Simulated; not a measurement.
Values are calculated unless marked as measured or tabulated.
Fm I, configuration [Rn] 5f12 7s1 6f1 (not the ground configuration). Level of theory: scalar-relativistic Kohn-Sham, PBE, spin-polarised, spherical densities, point nucleus; open shells are filled with parallel spins first (spin-orbit coupling, left out, can overturn this in heavy ions) (a radial shooting solver on a logarithmic mesh with Libxc functionals).

Normalised radial functions P(r) = r R(r), r in bohr:

r            6p up    6f up
0.0007229   0.0018   0.0000
0.001036    0.0032   0.0000
0.001497    0.0057   0.0000
0.002163    0.0100   0.0000
0.0031      0.0173   0.0000
0.00448     0.0299   0.0000
0.006472    0.0502   0.0000
0.009277    0.0800   0.0000
0.0134      0.1201   0.0000
0.01937     0.1601   0.0000
0.02798     0.1723   0.0001
0.04011     0.1135   0.0003
0.05795    -0.0439   0.0007
0.08372    -0.2149   0.0018
0.12       -0.1809   0.0036
0.1734      0.1424   0.0054
0.2505      0.3224   0.0050
0.3591     -0.0761   0.0005
0.5188     -0.4837  -0.0065
0.7496     -0.0324  -0.0104
1.074       0.7310  -0.0085
1.552       0.9010  -0.0026
2.243       0.5287   0.0061
3.215       0.1730   0.0204
4.645       0.0267   0.0474
6.711       0.0015   0.0956
9.619       0.0000   0.1791
13.9        0.0000   0.2862
20.08       0.0000   0.2263
28.78       0.0000   0.0700
41.59       0.0000   0.0071

6p up: eigenvalue -30.299 eV, 4 radial nodes at r = 0.0532, 0.151, 0.342, 0.761 bohr, <r> = 1.60 bohr, 90 % of the charge inside 2.34 bohr. 6f up: eigenvalue -0.473 eV, 2 radial nodes at r = 0.368, 1.76 bohr, <r> = 16.3 bohr, 90 % of the charge inside 22.6 bohr.

The calculation behind this took 0.67 s of wall time on one thread (processor not recorded).
